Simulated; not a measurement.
```yaml
crystal:
  periodic: [false, false, false]
  atoms:
    - {symbol: Si, position_ang: [-2.841780, -1.633876, -3.273187]}
    - {symbol: Si, position_ang: [-2.810481, -1.619701, -0.906232]}
    - {symbol: Si, position_ang: [0.934812, -3.842474, -0.173285]}
    - {symbol: Si, position_ang: [0.949997, -3.866700, 2.195353]}
    - {symbol: Si, position_ang: [0.991981, -1.621470, -3.336383]}
    - {symbol: Si, position_ang: [-0.940326, -0.538997, -4.128936]}
    - {symbol: Si, position_ang: [0.995897, -1.634374, -0.973179]}
    - {symbol: Si, position_ang: [-0.889375, -0.513296, -0.134089]}
    - {symbol: Si, position_ang: [0.991191, -1.661424, 3.017247]}
    - {symbol: Si, position_ang: [-0.911657, -0.528400, 2.230258]}
    - {symbol: Si, position_ang: [-0.906439, 1.674577, -3.333675]}
    - {symbol: Si, position_ang: [-0.916608, 1.681076, -0.970488]}
    - {symbol: Si, position_ang: [-2.859646, 2.730531, -0.169065]}
    - {symbol: Si, position_ang: [-0.941167, 1.685080, 3.019846]}
    - {symbol: Si, position_ang: [-2.872245, 2.752283, 2.199626]}
    - {symbol: Si, position_ang: [2.904923, -0.536230, -0.158089]}
    - {symbol: Si, position_ang: [2.896710, -0.539306, 2.210372]}
    - {symbol: Si, position_ang: [2.880361, 1.663218, -0.997348]}
    - {symbol: Si, position_ang: [0.989251, 2.783943, -0.154498]}
    - {symbol: Si, position_ang: [2.892672, 1.666858, 3.033177]}
    - {symbol: Si, position_ang: [0.983442, 2.774902, 2.213905]}
    - {symbol: H, position_ang: [-2.868348, -3.056582, -3.774418]}
    - {symbol: H, position_ang: [-4.085222, -0.939330, -3.770694]}
    - {symbol: H, position_ang: [-2.817274, -3.032734, -0.378001]}
    - {symbol: H, position_ang: [-4.035862, -0.918331, -0.374933]}
    - {symbol: H, position_ang: [-0.313026, -4.517874, -0.686710]}
    - {symbol: H, position_ang: [2.125372, -4.602104, -0.704197]}
    - {symbol: H, position_ang: [-0.281916, -4.572420, 2.705996]}
    - {symbol: H, position_ang: [2.160365, -4.621385, 2.687615]}
    - {symbol: H, position_ang: [1.033252, -3.043979, -3.839013]}
    - {symbol: H, position_ang: [2.223237, -0.912413, -3.845185]}
    - {symbol: H, position_ang: [-0.968551, -0.554070, -5.639796]}
    - {symbol: H, position_ang: [1.004315, -1.648284, 4.528164]}
    - {symbol: H, position_ang: [-2.159952, -1.249574, 2.686362]}
    - {symbol: H, position_ang: [-2.115491, 2.425419, -3.835934]}
    - {symbol: H, position_ang: [0.325415, 2.383899, -3.840698]}
    - {symbol: H, position_ang: [-4.068190, 1.987522, -0.683101]}
    - {symbol: H, position_ang: [-2.923282, 4.142070, -0.698020]}
    - {symbol: H, position_ang: [-0.922976, 1.688241, 4.530767]}
    - {symbol: H, position_ang: [-4.098707, 2.036599, 2.709539]}
    - {symbol: H, position_ang: [-2.921613, 4.177085, 2.693951]}
    - {symbol: H, position_ang: [4.141745, -1.255442, -0.644642]}
    - {symbol: H, position_ang: [4.133250, -1.263898, 2.689327]}
    - {symbol: H, position_ang: [2.804344, 1.621065, -2.504492]}
    - {symbol: H, position_ang: [4.142895, 2.391066, -0.606162]}
    - {symbol: H, position_ang: [0.985038, 4.215323, -0.639146]}
    - {symbol: H, position_ang: [2.864095, 1.648438, 4.541812]}
    - {symbol: H, position_ang: [4.140723, 2.388103, 2.585277]}
    - {symbol: H, position_ang: [0.974820, 4.207369, 2.694963]}
basis:
  gaussian: {orbitals: STO-3G, final_grid: {core_spheres: 1, valence_spheres: 1, degree: 3}}
magnetization: {spin_polarized: true, initial_magnetization: 2}
hamiltonian: {xc: {name: PBE}}
scf: {omitted_lower_state_checks: [starts]}
output: {forces: true}
```

```sh
$ dft run in.yaml --threads 2 --pin off --events-out ev --progress --plain --max-ram 20480MiB --backend cuda --devices 0, --max-vram 18GiB
```

Output, abridged:

```
Functional definition: PBE
2441 factors; integrals over basis functions are off by at most 4.9e-5 eV
mean field evaluation 1: about -163874.6494 eV, gradient 3.7e1 eV
mean field evaluation 2: about -163863.6584 eV, gradient 5.0e1 eV
mean field evaluation 4: about -163883.3270 eV, gradient 8.2e0 eV
mean field evaluation 8: about -163883.8548 eV, gradient 4.4e0 eV
mean field evaluation 16: about -163536.9619 eV, gradient 3.4e0 eV
mean field evaluation 32: about -163537.4280 eV, gradient 2.7e-5 eV
mean field -163537.42799163 eV, -6009.8896290423 hartree, gradient 1.9e-6 eV, S^2 2.001526; 0 other end points of the search recorded, 0 dependent functions left out
reference -163537.42799415 eV, -6009.8896291349 hartree; 162, 160 occupied and 55, 57 virtual orbitals, 2441 factors
Total energy: -163537.42799415 eV, -6009.8896291349 hartree
Atom 0 force    -0.404552    -0.238112    -3.702658 eV/Å
Atom 1 force    -1.956957    -1.132109     0.693337 eV/Å
Atom 2 force     0.303593    -0.518492    -1.160398 eV/Å
Atom 3 force     2.967187     0.503433    -1.008815 eV/Å
Atom 4 force    -2.421423    -1.755277     0.299113 eV/Å
Atom 5 force     3.402886     1.978052    -1.807071 eV/Å
Atom 6 force     1.456798     1.086543     0.037802 eV/Å
Atom 7 force    -0.951519    -0.552800    -0.235387 eV/Å
Atom 8 force    -2.785124    -0.800934     1.942684 eV/Å
Atom 9 force     1.427276     0.844347    -3.262464 eV/Å
Atom 10 force    -2.693209    -1.231636     0.288644 eV/Å
Atom 11 force     1.675833     0.723217     0.029232 eV/Å
Atom 12 force    -0.301867     0.534267    -1.162062 eV/Å
Atom 13 force    -2.077445    -2.015155     1.943788 eV/Å
Atom 14 force     1.927552     2.325034    -1.010974 eV/Å
Atom 15 force     1.368376     0.874706    -0.649014 eV/Å
Atom 16 force     0.885437    -0.205465     2.133537 eV/Å
Atom 17 force     3.208839     1.840702     1.373616 eV/Å
Atom 18 force     1.436705     0.746225    -0.650651 eV/Å
Atom 19 force    -5.215108    -3.007299     5.546902 eV/Å
Atom 20 force     0.281284     0.871434     2.126791 eV/Å
Atom 21 force     2.308267     2.312846     1.530369 eV/Å
Atom 22 force     3.189771     0.837286     1.559926 eV/Å
Atom 23 force     1.874953     2.446259    -2.226778 eV/Å
Atom 24 force     3.065053     0.409165    -2.238728 eV/Å
Atom 25 force     2.529693     1.439315    -0.838228 eV/Å
Atom 26 force    -3.592939    -1.146895     2.995760 eV/Å
Atom 27 force     3.434537     1.947324     1.096124 eV/Å
Atom 28 force    -3.745467    -1.468325    -2.617663 eV/Å
Atom 29 force     3.016532     2.624119     2.486356 eV/Å
Atom 30 force    -3.392859    -1.963688    -1.275438 eV/Å
Atom 31 force    -3.047635    -1.755852     4.270154 eV/Å
Atom 32 force     3.182803     1.732976    -4.041117 eV/Å
Atom 33 force     3.765233     2.173349     1.683586 eV/Å
Atom 34 force     3.773752     1.279178     2.502890 eV/Å
Atom 35 force    -3.435554    -1.917786    -1.295904 eV/Å
Atom 36 force     2.510516     1.478463    -0.843072 eV/Å
Atom 37 force    -2.779706    -2.539614     3.002481 eV/Å
Atom 38 force     3.097544     1.879009    -4.036576 eV/Å
Atom 39 force     3.403477     2.014448     1.102515 eV/Å
Atom 40 force    -3.164719    -2.532794    -2.642513 eV/Å
Atom 41 force    -3.412456    -0.981490     2.453856 eV/Å
Atom 42 force    -3.497724    -1.268870    -1.960257 eV/Å
Atom 43 force    -3.212000    -1.852210     4.520166 eV/Å
Atom 44 force    -1.785917    -1.028195    -1.485460 eV/Å
Atom 45 force    -2.546063    -2.460271     2.453418 eV/Å
Atom 46 force     3.624969     2.092900    -4.135522 eV/Å
Atom 47 force    -3.832301    -2.214582    -1.813646 eV/Å
Atom 48 force    -2.866324    -2.406747    -1.972651 eV/Å
Dipole moment:     0.106950     0.059351    -0.183489 e Å
Checks for a lower state left out: starts
```

Q: Something in this input is off. What?

A: The integration grid is far too coarse. The run converged. The result belongs to that input, not to the species as meant.

Run time: the run behind this (49 atoms in its input) took 5.5 s (wall time) on one NVIDIA H100 GPU, with 2 threads of AMD EPYC 7R13. The host and GPU were shared, so the time is rough. The program was a development build.
